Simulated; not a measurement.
Polarisabilities and homonuclear dispersion coefficients (atomic units). Level of theory: scalar-relativistic Kohn-Sham, LDA (Slater exchange, VWN5 correlation), spin-polarised, spherical densities, finite nucleus; open shells are filled with parallel spins first (spin-orbit coupling, left out, can overturn this in heavy ions); Fermi nuclear charge, rms radius of each element as measured or else 0.836 A^(1/3) + 0.57 fm (a radial shooting solver on a logarithmic mesh with Libxc functionals). Response by self-consistent Sternheimer equations with the Hartree and adiabatic LDA kernel, the relativistic mass of each level held fixed and spin-orbit coupling left out. For heavy and open-shell atoms this level of theory can miss by tens of per cent. "Uncoupled" leaves out the induced potential. Quadrupole and octupole values are given only where no p, d or f shell is open.

| species | configuration | alpha1 (bohr^3) | alpha1, uncoupled | alpha2 (bohr^5) | alpha3 (bohr^7) | C6 | C8 | recommended alpha1 |
|---|---|---|---|---|---|---|---|---|
| Re | [Xe] 4f14 5d5 6s2 | 58.97 | 119.6 | - | - | 683.5 | - | 62 +/- 3 |
| He+ | 1s1 | 0.3266 | 0.3241 | 0.3146 | 0.7736 | 0.1251 | 0.6819 | - |
| Tl | [Hg] 6p1 | 78.46 | 105.9 | - | - | 796.1 | - | 50 +/- 2 |
| Hf3+ | [Xe] 4f14 5d1 | 6.536 | 10.20 | - | - | 30.81 | - | - |
| He | [He] | 1.657 | 1.807 | 3.576 | 18.62 | 1.864 | 21.43 | 1.38375 +/- 2e-05 |
| Yb3+ | [Xe] 4f13 | 4.671 | 9.418 | - | - | 23.37 | - | - |
| Ag2+ | [Kr] 4d9 | 6.277 | 9.547 | - | - | 32.70 | - | - |
| Bh2+ | [Rn] 5f14 6d4 7s1 | 19.39 | 32.69 | - | - | 167.6 | - | - |
| Md | [Rn] 5f13 7s2 | 105.2 | 184.1 | - | - | 1417 | - | 109 +/- 20 |

Recommended values: Schwerdtfeger and Nagle, table of static dipole polarisabilities (2023 update), measured or computed.

Time and hardware: 9 timed runs behind this took 0.06 to 4.7 s of wall time each (median 1.6 s), on one thread (processor not recorded).
